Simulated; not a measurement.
cis-FeF2(en)2 (C4H16F2FeN4), relaxed as a quintet with UKS r2SCAN-D4/def2-SVP, starting from the GFN1-xTB geometry. Force threshold 0.03 eV/Å.

Another isomer (quintet) lies 0.40 eV lower at PBE0-D4/def2-TZVP; other spin states weren't run for this one.

Start:

```xyz
27

C    -0.991   -2.885   -0.478
C    -1.189   -2.490   -1.943
C     1.126    2.509    1.945
C     1.994    2.260    0.709
F    -2.390    0.152    0.773
F    -0.745    1.868   -1.509
Fe   -0.712    0.455   -0.169
N     0.086   -2.088    0.103
N    -1.566   -1.090   -2.005
N    -0.257    2.219    1.612
N     1.898    0.856    0.318
H     0.980   -2.358   -0.293
H     0.120   -2.225    1.106
H    -0.803   -3.969   -0.412
H    -1.902   -2.647    0.073
H    -0.246   -2.618   -2.483
H    -1.938   -3.162   -2.395
H    -2.510   -0.953   -1.654
H    -1.512   -0.711   -2.942
H    -0.633    2.923    0.983
H    -0.853    2.165    2.428
H     1.282    3.544    2.289
H     1.437    1.833    2.747
H     1.600    2.853   -0.118
H     3.029    2.576    0.917
H     2.372    0.266    0.993
H     2.324    0.718   -0.591
```

```tsv
step	energy (eV)	largest force component (eV/Å)	SCF passes
1	-50168.2261	1.402	38
2	-50168.7049	0.681	42
3	-50169.0201	0.203	34
4	-50169.2142	0.312	39
5	-50169.2279	0.330	35
6	-50169.2865	0.216	37
7	-50169.3116	0.091	28
8	-50169.3237	0.172	36
9	-50169.3301	0.172	27
10	-50169.3359	0.192	27
11	-50169.3401	0.201	25
12	-50169.3434	0.182	24
13	-50169.3469	0.133	27
14	-50169.3487	0.107	33
15	-50169.3505	0.033	29
16	-50169.3507	0.128	33
17	-50169.3515	0.035	30
18	-50169.3517	0.011	36
19	-50169.3520	0.017	29
20	-50169.3521	0.020	34
```

Force components are those of the run's own axes.

End:

```xyz
27

C    -0.928   -2.598   -0.243
C    -0.769   -2.195   -1.707
C     1.094    1.953    1.796
C     1.854    2.021    0.472
F    -2.365   -0.231    0.534
F    -0.495    2.046   -1.205
Fe   -0.697    0.437   -0.162
N    -0.189   -1.689    0.643
N    -1.276   -0.842   -1.891
N    -0.333    1.838    1.525
N     1.625    0.821   -0.343
H     0.742   -2.039    0.865
H    -0.716   -1.559    1.506
H    -0.635   -3.658   -0.118
H    -1.990   -2.494    0.025
H     0.301   -2.206   -1.985
H    -1.275   -2.955   -2.339
H    -2.264   -0.781   -1.629
H    -1.150   -0.483   -2.835
H    -0.671    2.639    0.985
H    -0.902    1.733    2.364
H     1.365    2.840    2.407
H     1.412    1.059    2.363
H     1.459    2.874   -0.101
H     2.925    2.205    0.675
H     2.401    0.163   -0.289
H     1.476    1.103   -1.313
```

By distances, no bond broke or formed. The bond that changes most is Fe7–N8, from 2.68 to 2.33 Å (atoms count from 1). A close non-bonded pair moves further: F6–H27, from 3.40 to 2.19 Å.

The force fell under the threshold at step 18, but the optimiser went on. No frequencies were taken in this run, so the end may be a saddle point.

It took 1.8 min on 2 threads of AMD EPYC 7R13 on a shared host and a share (18 GiB) of an NVIDIA H100 80GB HBM3, peak host memory 1 GiB.
